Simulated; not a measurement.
`CN(C)[NH][Ga]([CH3])[CH3]` → 4 C• + Ga• + 13 H• + 2 N•  (atomization)

Isolated molecules relaxed with PBE0-D4/def2-TZVP; ΔE leaves out vibrations. CBS: MP2 limit from def2 TZ/QZ plus the TZ coupled-cluster correction, frozen cores. This one scheme is used for every species, atoms too. Functionals use def2-TZVPP. B3LYP here is the variant with VWN-RPA as its local correlation; programs differ in this. No spin–orbit coupling; open shells (•) take unrestricted orbitals. Spin–orbit coupling would lower the free atoms: a little for C; clearly for Ga. For Ga outer-core shells are correlated without core-valence functions, so the limit isn't a true one: a few kJ/mol of doubt a bond, and 10 to 20 or more in all where bonds break to atoms. Scalar relativity is left out up to krypton. One conformer a species, not always the lowest.

Task: What is ΔE at CCSD(T)/CBS? (Estimate.)

Result: Computed: +7222.7 kJ/mol.

Task: What do these levels give: PBE0-D4, r2SCAN0-D4, BHLYP-D4, B3LYP, BHLYP, CCSD/CBS(def2)? (Estimate.)

Result: Computed: PBE0-D4 7242.8, r2SCAN0-D4 7125.2, BHLYP-D4 7033.4, B3LYP 7159.5, BHLYP 6981.8, CCSD/CBS(def2) 7122.0 kJ/mol.

Largest T1 diagnostic among the species: 0.013.

The D4 term adds +68.2 kJ/mol with B3LYP and +36.8 kJ/mol with PBE0; it sums over pairs of atoms, weighted by their polarisabilities, and B3LYP, whose exchange is more repulsive, gets the larger term. From PBE to PBE0 (25 % exact exchange), in def2-TZVPP and without D4, ΔE moves by −107.7 kJ/mol: exact exchange takes away binding that semilocal exchange gives to molecules. At CCSD(T), def2-SVP lies −362.5 kJ/mol from the extrapolated value and def2-TZVPP −173.5 kJ/mol: correlation converges slowly with the basis, and small sets miss more of it in the bonded molecule than in its fragments.

For atomizations the MP2-based limit and the directly extrapolated one differ by several kJ/mol either way, and by 10 to 25 for some Ge, Se and Sn compounds, so smaller differences from it don't rank the levels.

Wall-clock times of runs on species here (20 atoms): PBE0-D4/def2-TZVPP single point, 2.4 s; BHLYP-D4/def2-TZVPP single point, 2.4 s; r2SCAN0-D4/def2-TZVPP single point, 3.5 s; CCSD(T)/def2-SVP single point, 4.4 s; CCSD(T)/def2-TZVPP single point, 29 s; PBE0-D4/def2-TZVP relaxation, 57 s. They ran on one NVIDIA H100 GPU, with 2 threads (processor not recorded). Some GPUs were shared with other jobs. The program was a development build.
